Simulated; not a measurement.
The lead ion Pb42+, 40 electrons, occupied as [Kr] 4d4. Calculated with a radial shooting solver on a logarithmic mesh with Libxc functionals: Dirac Kohn-Sham, exchange-only PBE, spin-unpolarised, spherical densities, finite nucleus; open shells fill j = l - 1/2 first; Fermi nuclear charge, rms radius 5.5012 fm.

Normalised radial functions P(r) = r R(r) (large component), r in bohr:

```
   r/bohr * 4d5/2 (the largest magnitude, 1.79, reaches the edge; | marks zero)
 0.001487                             *
 0.002183                             *
 0.003205                             *
 0.004705                             *
 0.006853                             *
  0.01006                             *
  0.01477                             |*
  0.02169                             | *
  0.03184                             |   *
  0.04637                             |       *
  0.06808                             |             *
  0.09995                             |                 *
   0.1467                             |           *
   0.2137                     *       |
   0.3138  *                          |
   0.4606      *                      |
   0.6763                      *      |
    0.985                            *|
    1.446                             *
```

4d5/2 (empty): eigenvalue -2036.7 eV, 1 radial node at r = 0.187 bohr, <r> = 0.367 bohr, 90 % of the charge inside 0.535 bohr.

Timing: the calculation behind this took 0.09 s of wall time on one thread (processor not recorded).
